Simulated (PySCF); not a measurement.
Precursor series metal swap MX4 OCH3. All species are isolated molecules in the gas phase. One relaxed conformer stands for each flexible species; it need not be the lowest.

Method: PBE-D3(BJ)/def2-TZVP // BP86-D3(BJ)/def2-SVP run with PySCF. All candidates: neutral, multiplicity 1. 

HOMO–LUMO gap: 5.85 eV
HOMO: -6.64 eV
LUMO: -0.79 eV

Task: Say which member has these values.
A) [Cr(=O)2(OCH3)2]
B) [Ta(=O)(OCH3)3]
C) [W(=O)2(OCH3)2]
D) [Mo(=O)2(OCH3)2]

Result: B, [Ta(=O)(OCH3)3]. The others give [W(=O)2(OCH3)2]: 4.61 eV, -6.90 eV, -2.29 eV; [Cr(=O)2(OCH3)2]: 2.97 eV, -7.18 eV, -4.21 eV; [Mo(=O)2(OCH3)2]: 4.17 eV, -7.05 eV, -2.88 eV
